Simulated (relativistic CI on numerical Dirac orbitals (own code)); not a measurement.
## Forbidden lines of Lr85+

These numbers are calculated, not measured: Dirac-Coulomb-Breit CI, orbitals from a KLI potential per configuration, a model potential for QED, unscaled Slater integrals (own radial code, finite nucleus).

Configurations in the expansion (outside the closed core [Ne]): 3s²3p⁶, 3s²3p⁵3d, 3s3p⁶3d, 3s²3p⁵4s, 3s²3p⁵4p, 3s²3p⁵4d, 3s²3p⁵4f, 3s3p⁶4s, 3s3p⁶4p, 3p⁶3d4p, 3s3p⁶4d, 3s3p⁶4f, 3s²3p⁵5s, 3s²3p⁵5p, 3s²3p⁵5d, 3s²3p⁵5f, 3s²3p⁵5g, 3s3p⁶5s, 3s²3p⁵6s, 3s²3p⁵6p, 3s3p⁶5p, 3s²3p⁵6d, 3p⁶3d², 3p⁵3d³, 3p⁵3d²4s, 3p⁵3d²4p, 3p⁵3d²4d, 3p⁵3d²4f, 3p⁶3d4s, 3p⁵3d4s², 3p⁵3d4s4p, 3p⁵3d4s4d, 3p⁵3d4s4f. Double excitations out of closed p, d and f shells are left out; levels of such configurations are missing from the list, as are those of other unlisted configurations, and high levels can miss mixing partners. These lack a partner that the ground configuration has and come out too high: 3s²3p⁵5s, 3s²3p⁵5p, 3s²3p⁵5d, 3s²3p⁵5f, 3s²3p⁵5g.

```
λ vac (Å)              Lower               Upper  Type   A (s⁻¹)  log gf
   2.1621  3s²3p⁵3d ³P°0 [2]  3s²3p⁵4d ¹D°2 [66]    E2  3.47e+10   -3.91
   2.1673  3s²3p⁵3d ³P°1 [3]  3s²3p⁵4d ³D°3 [68]    E2  5.21e+10   -3.59
   2.1679  3s²3p⁵3d ³F°3 [4]  3s²3p⁵4d ³D°3 [68]    E2  5.36e+10   -3.58
   2.1716  3s²3p⁵3d ³F°3 [4]  3s²3p⁵4d ³F°4 [65]    E2  8.96e+10   -3.24
   2.1729  3s²3p⁵3d ³D°2 [5]  3s²3p⁵4d ¹D°2 [66]    E2  6.54e+10   -3.64
   2.1745  3s²3p⁵3d ³D°2 [5]  3s²3p⁵4d ³F°4 [65]    E2  3.56e+10   -3.64
   2.2336  3s²3p⁵3d ³D°2 [5]  3s²3p⁵4d ³P°0 [46]    E2  4.45e+11   -3.48
   2.3091  3s²3p⁵3d ³F°4 [6]  3s²3p⁵4d ³D°3 [68]    E2  1.62e+11   -3.04
   2.3132  3s²3p⁵3d ¹D°2 [7]  3s²3p⁵4d ³D°3 [68]    E2  1.59e+11   -3.05
   2.3133  3s²3p⁵3d ³F°4 [6]  3s²3p⁵4d ³F°4 [65]    E2  3.27e+11   -2.63
   2.3156  3s²3p⁵3d ¹D°2 [7]  3s²3p⁵4d ¹D°2 [66]    E2  4.93e+10   -3.70
   2.3203  3s²3p⁵3d ³D°3 [8]  3s²3p⁵4d ³D°3 [68]    E2  1.19e+11   -3.17
   2.3227  3s²3p⁵3d ³D°3 [8]  3s²3p⁵4d ¹D°2 [66]    E2  2.21e+11   -3.05
   2.3246  3s²3p⁵3d ³D°3 [8]  3s²3p⁵4d ³F°4 [65]    E2  1.21e+11   -3.06
   2.3424  3s²3p⁵3d ¹P°1 [9]  3s²3p⁵4d ¹D°2 [66]    E2  1.55e+11   -3.19
   2.7244  3s²3p⁵3d ³P°0 [2]  3s²3p⁵4s ³P°2 [18]    E2  2.63e+10   -3.83
   2.7360  3s²3p⁵3d ³P°1 [3]  3s²3p⁵4s ³P°2 [18]    E2  7.27e+10   -3.39
   2.7370  3s²3p⁵3d ³F°3 [4]  3s²3p⁵4s ³P°2 [18]    E2  7.19e+10   -3.39
   2.7416  3s²3p⁵3d ³D°2 [5]  3s²3p⁵4s ³P°2 [18]    E2  8.92e+10   -3.30
   2.9660  3s²3p⁵3d ³F°4 [6]  3s²3p⁵4s ³P°2 [18]    E2  1.99e+11   -2.88
   2.9728  3s²3p⁵3d ¹D°2 [7]  3s²3p⁵4s ³P°2 [18]    E2  3.16e+10   -3.68
   2.9845  3s²3p⁵3d ³D°3 [8]  3s²3p⁵4s ³P°2 [18]    E2  8.81e+10   -3.23
   4.1182   3s3p⁶3d ¹D2 [17]     3p⁶3d² ¹S0 [57]    E2  8.18e+10   -3.68
   4.1338   3s3p⁶3d ³D1 [14]     3p⁶3d² ³P1 [28]    E2  3.57e+10   -3.56
   4.1394   3s3p⁶3d ³D3 [16]     3p⁶3d² ¹D2 [48]    E2  1.62e+10   -3.68
   4.1471   3s3p⁶3d ³D1 [14]     3p⁶3d² ³P2 [25]    E2  2.62e+10   -3.47
   4.1578   3s3p⁶3d ³D2 [15]     3p⁶3d² ¹G4 [27]    E2  3.56e+10   -3.08
   4.1612   3s3p⁶3d ³D3 [16]     3p⁶3d² ³F4 [37]    E2  4.95e+10   -2.94
   4.1705   3s3p⁶3d ³D1 [14]     3p⁶3d² ³F3 [24]    E2  1.52e+10   -3.56
   4.1715   3s3p⁶3d ¹D2 [17]     3p⁶3d² ¹D2 [48]    E2  6.13e+10   -3.10
   4.1871   3s3p⁶3d ³D2 [15]     3p⁶3d² ³F3 [24]    E2  2.40e+10   -3.36
   4.1936   3s3p⁶3d ¹D2 [17]     3p⁶3d² ³F4 [37]    E2  2.62e+10   -3.21
   4.7080   3s3p⁶3d ³D3 [16]     3p⁶3d² ¹G4 [27]    E2  7.27e+09   -3.66
   4.7154   3s3p⁶3d ³D3 [16]     3p⁶3d² ³P2 [25]    E2  1.49e+10   -3.61
   4.7353   3s3p⁶3d ³D1 [14]     3p⁶3d² ³F2 [22]    E2  1.16e+10   -3.71
   4.7456   3s3p⁶3d ³D3 [16]     3p⁶3d² ³F3 [24]    E2  1.10e+10   -3.59
   4.7496   3s3p⁶3d ¹D2 [17]     3p⁶3d² ¹G4 [27]    E2  1.25e+10   -3.42
   4.7568   3s3p⁶3d ³D2 [15]     3p⁶3d² ³F2 [22]    E2  2.49e+10   -3.37
   6.7170  3s²3p⁵3d ³F°4 [6]  3s²3p⁵3d ³F°3 [13]    M1  3.29e+10   -2.81
   6.7787  3s²3p⁵3d ¹D°2 [7]  3s²3p⁵3d ³P°2 [12]    M1  1.97e+10   -3.17
   6.7995  3s²3p⁵3d ³F°3 [4]  3s²3p⁵3d ³F°2 [10]    M1  3.51e+10   -2.91
   6.8131  3s²3p⁵3d ³D°3 [8]  3s²3p⁵3d ³F°3 [13]    M1  1.39e+10   -3.17
   6.8281  3s²3p⁵3d ³D°2 [5]  3s²3p⁵3d ³F°2 [10]    M1  1.25e+10   -3.36
   6.8403  3s²3p⁵3d ³D°3 [8]  3s²3p⁵3d ³P°2 [12]    M1  1.56e+10   -3.26
   7.0141  3s²3p⁵3d ¹P°1 [9]  3s²3p⁵3d ³P°2 [12]    M1  1.50e+10   -3.26
```

Terms are leading LS components. Brackets give the number of a level in order of energy, since labels repeat. The list gives strong lines, with weight on those to low levels, among the lowest 400 of 2050 levels, so that lines to higher ones, which can be the strongest, are missing. Levels whose partners in the same complex of configurations lie outside the list can be far off, and so can their lines. Rates are taken at the computed energies, electric ones in the length gauge.

At this charge energies of transitions that change n are usually good to better than 1 %, and those within a shell (Δn = 0) to a few per cent.

(1) From the table, what is the radiative lifetime of 3s²3p⁵4s ³P°2?

## Answers

(1) The listed rates from this level add up to about 5.78e+11 s⁻¹, 99 % of its decay; with all channels τ = 1.71e-12 s.

LS names give the leading component of a level, which can be under half, so a name can repeat, a term be missing and a line seem to break the LS rules.

Run time: the calculation behind this took 3.8 s on one thread of Intel Xeon 6975P-C (Granite Rapids). The host was shared with other jobs.
